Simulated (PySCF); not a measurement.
**Ionisation energy of Rf⁷³⁺ by level of theory**

Rf⁷³⁺ [Ar] 3d10 4s2 4p1 [4p1/2^1, M_J = 1/2] → Rf⁷⁴⁺ [Ar] 3d10 4s2, as a difference of total energies. Calculation: PySCF 2.14, in an even-tempered Gaussian basis (15 s from 16 bohr⁻², ratio 2.8; 14 p from 20 bohr⁻², ratio 2.8; 8 d from 36 bohr⁻², ratio 2.8; 4 f from 80 bohr⁻², ratio 3); the two-component X2C-1e Hamiltonian. Correlated levels: [Ne] frozen; the 66 highest virtual spinors dropped. "Screened" scales the spin-orbit matrix elements by Boettger's factors to mimic the two-electron term; Breit and QED terms are absent.

| method | ionisation energy (eV) |
| --- | --- |
| GHF (spin-free) | 5722.8 |
| GMP2 (spin-free) | 5723.7 |
| GHF (screened spin-orbit) | 6184.8 |
| GMP2 (screened spin-orbit) | 6185.3 |

Breit and QED terms and the two-electron picture change are absent.

The spin-free rows lack the spin-orbit shift.

For comparison: 6200 ± 90 eV (theoretical estimate listed by NIST; NIST Atomic Spectra Database, ionization energies).
